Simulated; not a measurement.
The gradient vanishes at this geometry of FH5OSi2 (drawn as O[SiH2][SiH2]F).

```xyz
9

O     -2.4229     0.8138     0.0000
Si    -0.8323     0.3571     0.0000
Si     1.5858    -0.3553     0.0000
F      3.1379    -0.8300     0.0000
H     -3.0232     0.0579     0.0000
H     -1.2545    -1.1503     0.0000
H     -0.4640     1.8505     0.0000
H      1.1858    -1.8436     0.0000
H      2.0872     1.1000     0.0000
```
Charge 0, spin multiplicity 1.

Q: A frequency calculation with PBE0-D3(BJ)/def2-TZVP, restricted as run follows. What does it show?

A: Saddle of order 3, 2004i, 564i, 163i cm⁻¹. Harmonic wavenumbers (cm⁻¹): 2004i, 564i, 163i, 102, 121, 267 (the lowest ones). The lowest imaginary mode moves mainly H9, H8, H6, H7. Stepping along it and relaxing lowers the energy by 122.1 kcal/mol: the bonds are kept (that point against this one: Si–Si 2.34 against 2.52 Å; H–Si 1.49 against 1.54/1.57 Å; sorted bond angles differing by up to 72°; H–O–Si–H torsions 53/67° against 0/180°), and the point group is then C1 (minimum). The finite-difference Hessian keeps the D3 coordination weights fixed. Another start of this set ends 0.15 kcal/mol lower than the final point (same bonds; that end against this one: another conformation, H–O–Si–Si torsions 59° against 175°; C1).  So large a drop along so stiff a mode may mean that the electronic configuration changes on the way.
